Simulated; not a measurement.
Reaction (formal exchange of groups at the Si–C bond): `C[SiH2]C1N=CO1` + `F[SiH2]F` → `C[SiH2][SiH](F)F` + `C1=NCO1`

Computed with an electronic-structure code on PBE0-D4/def2-TZVP structures; ΔE is electronic, products minus reactants. CCSD(T)/CBS is the MP2 limit (def2-TZVPP, def2-QZVPP) plus CCSD(T) − MP2 in def2-TZVPP, frozen cores. This one scheme is used for every species. Functionals use def2-TZVPP. B3LYP here is the variant with VWN-RPA as its local correlation; programs differ in this. HSE06 is defined as in plane-wave codes. One conformer a species, not always the lowest.

```csv
level,ΔE (kJ/mol),difference from CCSD(T)/CBS
LDA (SPW92),-2.5,-11.1
PBE-D4,-7.2,-15.8
revPBE-D4,-4.5,-13.1
B97M-V,-2.5,-11.1
PBE0-D4,-5.0,-13.6
B3LYP-D4,3.0,-5.6
r2SCANh-D4,1.7,-6.9
r2SCAN0-D4,1.8,-6.8
HSE06-D4,-5.1,-13.7
BHLYP-D4,4.5,-4.1
CAM-B3LYP-D4,5.8,-2.8
ωB97X-V,2.5,-6.1
ωB97M-V,9.4,0.8
B2PLYP,7.3,-1.3
PBE-QIDH,4.0,-4.6
revPBE,-11.2,-19.8
BLYP,-1.3,-9.9
r2SCAN,0.9,-7.7
PBE0,-6.4,-15.0
r2SCANh,1.1,-7.5
r2SCAN0,1.2,-7.4
HSE06,-6.3,-14.9
CAM-B3LYP,4.5,-4.1
LC-ωPBE,-2.6,-11.2
RPA@PBE/def2-TZVPP,10.4,1.8
HF/def2-SVP,3.7,-4.9
MP2/def2-SVP,17.9,9.3
CCSD/def2-SVP,9.1,0.5
CCSD(T)/def2-SVP,10.6,2.0
HF/def2-TZVPP,4.8,-3.8
MP2/def2-TZVPP,17.8,9.2
SCS-MP2/def2-TZVPP,15.6,7.0
CCSD/def2-TZVPP,7.5,-1.1
CCSD(T)/def2-TZVPP,8.9,0.3
HF/def2-QZVPP,5.4,-3.2
MP2/def2-QZVPP,17.8,9.2
SCS-MP2/def2-QZVPP,15.6,7.0
HF/CBS(def2),5.5,-3.1
MP2/CBS(def2),17.5,8.9
CCSD/CBS(def2),7.2,-1.4
CCSD(T)/CBS,8.6,0
```

Largest T1 diagnostic among the species: 0.015.

From BLYP to BHLYP (50 % exact exchange), in def2-TZVPP and without D4, ΔE moves by +5.1 kJ/mol. Leaving LDA and LC-ωPBE aside and taking each functional with its dispersion term where it has one, the values spread over 16.6 kJ/mol, from PBE-D4 to ωB97M-V. LDA lies +6.3 kJ/mol from PBE without D4. In def2-TZVPP, CCSD(T) changes the Hartree–Fock value by +4.1 kJ/mol (the triples alone add +1.4 kJ/mol) and MP2 changes it by +13.0 kJ/mol.

CCSD(T)/CBS has its own doubt, a few kJ/mol and more with outer-core shells, so smaller differences from it don't rank the levels.

Wall-clock times of runs on species here (5 to 13 atoms): revPBE-D4/def2-TZVPP single point (4 runs), 0.45 to 15 s each; BHLYP-D4/def2-TZVPP single point (4 runs), 0.6 to 17 s each; B3LYP-D4/def2-TZVPP single point (4 runs), 0.75 to 11 s each; wB97X-V/def2-TZVPP single point (4 runs), 1.4 to 17 s each; MP2/def2-QZVPP single point (3 runs), 8.5 to 58 s each; PBE0-D4/def2-TZVP vibrational analysis (4 runs), 4.1 s to 9.8 min each. They ran on 2 to 4 threads of various AMD EPYC and Arm Neoverse processors (where recorded). Some hosts were shared, so the times are rough. The program was a development build.
